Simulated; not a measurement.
Values are calculated unless marked as measured or tabulated.
Species: Np III. Configuration: [Rn] 5f5. Level of theory: scalar-relativistic Kohn-Sham, LDA (Slater exchange, Perdew-Wang correlation), spin-polarised, spherical densities, finite nucleus; open shells are filled with parallel spins first (spin-orbit coupling, left out, can overturn this in heavy ions); Fermi nuclear charge, rms radius 5.7436 fm (a radial shooting solver on a logarithmic mesh with Libxc functionals).

Unscreened Slater integrals over Kohn-Sham orbitals (cm^-1). They are taken over the spin-up orbitals.

integral    value
F0(5f,5f)  140320
F2(5f,5f)   68035
F4(5f,5f)   43766
F6(5f,5f)   31887
F0(5f,6p)  120250
F2(5f,6p)   55484
G2(5f,6p)   40550
G4(5f,6p)   29198
F0(5f,6s)  137190
G3(5f,6s)   45710
F0(5f,5d)  170260
F2(5f,5d)   77005
F4(5f,5d)   48593
G1(5f,5d)   88926
G3(5f,5d)   54609
G5(5f,5d)   38839
F0(6p,6p)  110350
F2(6p,6p)   60273
F0(6p,6s)  120790
G1(6p,6s)   74893
F0(6p,5d)  135000
F2(6p,5d)   44458
G1(6p,5d)   13167
G3(6p,5d)   12506
F0(6s,6s)  136440
F0(6s,5d)  160790
G2(6s,5d)   28047
F0(5d,5d)  227940
F2(5d,5d)  120670
F4(5d,5d)   82143

Derived for the open shells (J is the average intra-shell exchange parameter used in DFT+U). 5f: F4/F2 = 0.643, F6/F2 = 0.469, J = (286 F2 + 195 F4 + 250 F6)/6435 = 5589 cm^-1.

Timing: the calculation behind this took 0.33 s of wall time on one thread of Intel Xeon Platinum 8375C. The host was shared with other jobs, which can slow a run.
